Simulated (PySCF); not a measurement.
Ground-state electric properties of a mixed set of molecules.

All values: wB97X-D/def2-SVPD (PySCF) at PBE0-D3(BJ)/def2-SVP geometries, gas phase, one conformer each. Core orbitals are frozen in the response; Δα² is half the sum of the squared differences of the principal polarisabilities. The calculation is non-relativistic, for germanium too.

(1) Rank by HOMO–LUMO gap, lowest first.
A. `CO[SiH2]n1cccc1`
B. `[NH]([SiH2]C1CCC1)[GeH3]`
C. `[SiH3][N]([GeH3])C1CCC1`
D. `C(CC)CCCC=C`
E. `N#C[C@@H]1C[SiH2]CCO1`
F. `C[C@]1(C#N)CC[SiH2]O1`

(2) Rank by dipole moment, highest first.
A. `[CH3:1][C@:2]1([C:3]#[N:4])[CH2:5][CH2:6][SiH2:7][O:8]1` with C1–C2–C5–C6 -162°, C2–C5–C6–Si7 35°, C5–C6–Si7–O8 -18°, C6–Si7–O8–C2 -5°
B. `[N:1]#[C:2][C@@H:3]1[CH2:4][SiH2:5][CH2:6][CH2:7][O:8]1` with C2–C3–C4–Si5 -176°, C3–C4–Si5–C6 39°, C4–Si5–C6–C7 -40°, Si5–C6–C7–O8 56°
C. `[SiH3:1][N:2]([GeH3:3])[CH:4]1[CH2:5][CH2:6][CH2:7]1` with Si1–N2–C4–C5 81°, N2–C4–C5–C6 -146°, C4–C5–C6–C7 21°, C5–C6–C7–C4 -21°, N2–C4–C7–C6 146°
D. `[CH3:1][Si@@H:2]1[CH2:3][CH2:4][C@H:5]([C:6]#[N:7])[O:8]1` with C1–Si2–C3–C4 -132°, Si2–C3–C4–C5 33°, C3–C4–C5–C6 79°, C4–C5–O8–Si2 30°
E. `C1C=C1F`
F. `[GeH3:1][NH:2][SiH2:3][CH:4]1[CH2:5][CH2:6][CH2:7]1` with Ge1–N2–Si3–C4 -24°, N2–Si3–C4–C5 75°, Si3–C4–C5–C6 100°, C4–C5–C6–C7 15°, C5–C6–C7–C4 -15°, Si3–C4–C7–C6 -102°

(3) Rank by polarisability anisotropy Δα, highest first.
A. `[CH2:1]=[CH:2][CH2:3][CH2:4][CH2:5][CH2:6][CH2:7][CH3:8]` with C1–C2–C3–C4 119°, C2–C3–C4–C5 179°, C3–C4–C5–C6 180°, C4–C5–C6–C7 180°, C5–C6–C7–C8 180° (1-octene)
B. `[CH3:1][Si@@H:2]1[CH2:3][CH2:4][C@H:5]([C:6]#[N:7])[O:8]1` with C1–Si2–C3–C4 -132°, Si2–C3–C4–C5 33°, C3–C4–C5–C6 79°, C4–C5–O8–Si2 30°
C. `[N:1]#[C:2][C@@H:3]1[CH2:4][SiH2:5][CH2:6][CH2:7][O:8]1` with C2–C3–C4–Si5 -176°, C3–C4–Si5–C6 39°, C4–Si5–C6–C7 -40°, Si5–C6–C7–O8 56°
D. `[CH3:1][C@:2]1([C:3]#[N:4])[CH2:5][CH2:6][SiH2:7][O:8]1` with C1–C2–C5–C6 -162°, C2–C5–C6–Si7 35°, C5–C6–Si7–O8 -18°, C6–Si7–O8–C2 -5°
E. `[CH3:1][O:2][SiH2:3][n:4]1[cH:5][cH:6][cH:7][cH:8]1` with C1–O2–Si3–N4 56°, O2–Si3–N4–C5 71°
F. `[SiH3:1][N:2]([GeH3:3])[CH:4]1[CH2:5][CH2:6][CH2:7]1` with Si1–N2–C4–C5 81°, N2–C4–C5–C6 -146°, C4–C5–C6–C7 21°, C5–C6–C7–C4 -21°, N2–C4–C7–C6 146°

## Answers

(1) A (10.08 eV), C (10.25 eV), B (10.72 eV), D (11.39 eV), E (11.83 eV), F (12.15 eV).

(2) B (4.91 D), A (4.07 D), D (3.71 D), E (1.22 D), C (0.92 D), F (0.51 D).

(3) A (6.28 Å³), C (4.43 Å³), E (4.14 Å³), F (3.18 Å³), B (2.53 Å³), D (2.06 Å³).

All values together:

```csv
SMILES,formula,μ (D),HOMO (eV),LUMO (eV),α (Å³),Δα (Å³),electrons,α per electron (Å³),ΔSCF removal energy (eV)
[GeH3][NH][SiH2]C1CCC1,C4H13GeNSi,0.51,-8.94,1.78,16.07,3.69,90,0.179,9.01
CO[SiH2]n1cccc1,C5H9NOSi,1.18,-8.11,1.97,13.65,4.14,68,0.201,–
FC1=CC1,C3H3F,1.22,-9.18,2.25,5.10,1.52,30,0.170,9.82
C=CCCCCCC,C8H16,0.47,-9.20,2.18,15.03,6.28,64,0.235,9.49
C[C@]1(C#N)CC[SiH2]O1,C5H9NOSi,4.07,-10.52,1.63,12.91,2.06,68,0.190,–
N#C[C@@H]1C[SiH2]CCO1,C5H9NOSi,4.91,-10.10,1.72,13.37,4.43,68,0.197,–
[SiH3][N]([GeH3])C1CCC1,C4H13GeNSi,0.92,-8.46,1.79,16.30,3.18,90,0.181,8.36
C[Si@@H]1CC[C@H](C#N)O1,C5H9NOSi,3.71,-10.37,1.86,12.79,2.53,68,0.188,–
```

Conformers: `[GeH3:1][NH:2][SiH2:3][CH:4]1[CH2:5][CH2:6][CH2:7]1` with Ge1–N2–Si3–C4 -24°, N2–Si3–C4–C5 75°, Si3–C4–C5–C6 100°, C4–C5–C6–C7 15°, C5–C6–C7–C4 -15°, Si3–C4–C7–C6 -102°; `[CH3:1][O:2][SiH2:3][n:4]1[cH:5][cH:6][cH:7][cH:8]1` with C1–O2–Si3–N4 56°, O2–Si3–N4–C5 71°; `[CH2:1]=[CH:2][CH2:3][CH2:4][CH2:5][CH2:6][CH2:7][CH3:8]` with C1–C2–C3–C4 119°, C2–C3–C4–C5 179°, C3–C4–C5–C6 180°, C4–C5–C6–C7 180°, C5–C6–C7–C8 180°; `[CH3:1][C@:2]1([C:3]#[N:4])[CH2:5][CH2:6][SiH2:7][O:8]1` with C1–C2–C5–C6 -162°, C2–C5–C6–Si7 35°, C5–C6–Si7–O8 -18°, C6–Si7–O8–C2 -5°; `[N:1]#[C:2][C@@H:3]1[CH2:4][SiH2:5][CH2:6][CH2:7][O:8]1` with C2–C3–C4–Si5 -176°, C3–C4–Si5–C6 39°, C4–Si5–C6–C7 -40°, Si5–C6–C7–O8 56°; `[SiH3:1][N:2]([GeH3:3])[CH:4]1[CH2:5][CH2:6][CH2:7]1` with Si1–N2–C4–C5 81°, N2–C4–C5–C6 -146°, C4–C5–C6–C7 21°, C5–C6–C7–C4 -21°, N2–C4–C7–C6 146°; `[CH3:1][Si@@H:2]1[CH2:3][CH2:4][C@H:5]([C:6]#[N:7])[O:8]1` with C1–Si2–C3–C4 -132°, Si2–C3–C4–C5 33°, C3–C4–C5–C6 79°, C4–C5–O8–Si2 30°.

A dash marks a removal energy that wasn't run or isn't settled.

Q: How closely does the mean polarisability follow the number of electrons in this set?

A: The correlation coefficient is 0.94; α per electron runs from 0.170 to 0.235 Å³.

Cost: 8 timed runs behind this (TDDFT wB97X-D/def2-SVPD; inputs of 7 to 24 atoms) took 7.6 s to 7 min of wall time each (median 2 min), on one thread of Intel Xeon at 2.5 GHz (where recorded). Some hosts were shared with other jobs.
